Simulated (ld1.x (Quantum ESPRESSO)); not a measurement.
## Pseudopotential generation for H: ultrasoft, PBE, non-relativistic.

ld1.x (Quantum ESPRESSO) 7.5 was run on this input:

```
&input
   title='H', zed=1., rel=0, dft='PBE', iswitch=3,
   config='1s1 2p-2',
   nld=2, rlderiv=1.20, eminld=-2.0, emaxld=5.0, deld=0.02
 /
 &inputp
   pseudotype=3, tm=.true., lloc=-1, rcloc=1.05,
   nlcc=.false.,
   file_pseudopw='H.UPF', file_wfcaegen='ae.wfc', file_wfcncgen='nc.wfc', file_beta='beta', file_chi='chi', file_wfcusgen='us.wfc'
 /
4
1S  1  0   1.00   0.00  0.80  1.05  0.0
1S  1  0   0.00  -0.15  0.80  1.05  0.0
2P  2  1  -2.00   0.25  0.95  1.10  0.0
2P  2  1  -2.00   2.10  0.95  1.10  0.0
 &test
   configts(1)='1s1'
 /
```

Command:

```bash
ld1.x < H.in > H.out
```

Output (shortened: banner, matrices, multipoles, cross overlaps and the repeated all-electron block are left out):

```
Program LD1 v.7.5
     --------------------------- All-electron run ----------------------------

     H

     atomic number is  1.00
     dft =PBE   lsd =0 sic =0 latt =0  beta=0.20 tr2=1.0E-14
     Exchange-correlation= PBE
                           (   1   4   3   4   0   0   0)
     mesh = 929 r(mesh) =  99.48432 a.u. xmin = -7.00 dx = 0.01250
     1 Ry =  13.60569312 eV

     n l     nl                  e(Ry)          e(Ha)          e(eV)
     1 0     1S 1( 1.00)        -0.4772        -0.2386        -6.4927

     final scf error:  5.2E-15 reached in  20 iterations

     Etot =      -0.917874 Ry,      -0.458937 Ha,     -12.488311 eV

     Ekin =       0.894488 Ry,       0.447244 Ha,      12.170134 eV
     Encl =      -1.889246 Ry,      -0.944623 Ha,     -25.704507 eV
     Eh   =       0.579617 Ry,       0.289809 Ha,       7.886098 eV
     Exc  =      -0.502733 Ry,      -0.251367 Ha,      -6.840036 eV

     normalization and overlap integrals

     s(1S/1S) =  1.000000  <r> =   1.6358  <r2> =    3.6635  r(max) =   1.0253

     ------------------------ End of All-electron run ------------------------

     --------------------- Generating US pseudopotential ---------------------

      Generating local potential from pseudized AE potential:
      Matching radius rcloc =   1.0500

      Local pseudo, rcloc= 1.051 Estimated cut-off energy=    20.78 Ry

      Wfc   1S  rcut= 0.799  Using Troullier-Martins method
      Wfc-us  1S rcutus= 1.051  Estimated cut-off energy=    40.27 Ry

      Wfc   1S  rcut= 0.799  Using Troullier-Martins method
      Wfc-us  1S rcutus= 1.051  Estimated cut-off energy=    41.11 Ry

      Wfc   2P  rcut= 0.951  Using Troullier-Martins method
      Wfc-us  2P rcutus= 1.105  Estimated cut-off energy=    56.15 Ry

      Wfc   2P  rcut= 0.951  Using Troullier-Martins method
      Wfc-us  2P rcutus= 1.105  Estimated cut-off energy=    58.22 Ry

     ------------------- End of pseudopotential generation -------------------

     Computing logarithmic derivative in   1.19874
     Computing logarithmic derivative in   1.19874
     Computing the partial wave expansion
     R is outside the sphere for l=    0 j= 0.00
     R is outside the sphere for l=    0 j= 0.00
     R is outside the sphere for l=    1 j= 0.00
     R is outside the sphere for l=    1 j= 0.00

     ---------------------- Testing the pseudopotential ----------------------

     H

     atomic number is  1.00   valence charge is  1.00
     dft =PBE   lsd =0 sic =0 latt =0  beta=0.20 tr2=1.0E-14
     mesh = 929 r(mesh) =  99.48432 xmin = -7.00 dx = 0.01250

     n l     nl             e AE (Ry)        e PS (Ry)    De AE-PS (Ry)
     1 0     1S   1( 1.00)       -0.47720       -0.47720        0.00000

     eps = 5.6E-24  iter =  1

     Etot =      -0.917874 Ry,      -0.458937 Ha,     -12.488311 eV
     Etotps =    -0.917725 Ry,      -0.458863 Ha,     -12.486290 eV

     Ekin =       0.826749 Ry,       0.413374 Ha,      11.248487 eV
     Encl =      -1.661470 Ry,      -0.830735 Ha,     -22.605448 eV
     Ehrt =       0.579457 Ry,       0.289729 Ha,       7.883916 eV
     Ecxc =      -0.502380 Ry,      -0.251190 Ha,      -6.835227 eV
     Epseu=      -0.160081 Ry,      -0.080041 Ha,      -2.178018 eV

     ---------------------- End of pseudopotential test ----------------------
```

Generation and configuration tests took about 0.34 s on one core of a shared server CPU.

Transferability test of the new file with ld1.x, input:

```
&input
   title='H', zed=1., rel=0, dft='PBE', iswitch=2,
   config='1s1 2p-2'
 /
 &test
   file_pseudo='H.UPF', nconf=2,
   configts(1)='1s1',
   configts(2)='1s0.5'
 /
```

```bash
ld1.x < H.test.in > H.test.out
```

Pseudopotential blocks of its output, shortened (energy terms left out):

```
     ---------------------- Testing the pseudopotential ----------------------

     n l     nl             e AE (Ry)        e PS (Ry)    De AE-PS (Ry)
     1 0     1S   1( 1.00)       -0.47720       -0.47720        0.00000

     eps = 6.4E-17  iter =  1

     Etot =      -0.917874 Ry,      -0.458937 Ha,     -12.488310 eV
     Etotps =    -0.917725 Ry,      -0.458863 Ha,     -12.486290 eV

     ---------------------- End of pseudopotential test ----------------------

          ---------------------- Testing the pseudopotential ----------------------

     n l     nl             e AE (Ry)        e PS (Ry)    De AE-PS (Ry)
     1 0     1S   1( 0.50)       -0.93202       -0.93193       -0.00009

     eps = 1.0E-15  iter =  6

     Etot =      -0.567893 Ry,      -0.283947 Ha,      -7.726585 eV
     Etotps =    -0.567761 Ry,      -0.283881 Ha,      -7.724788 eV
     dEtot_ae =       0.349980 Ry
     dEtot_ps =       0.349964 Ry,   Delta E=       0.000016 Ry

     ---------------------- End of pseudopotential test ----------------------
```
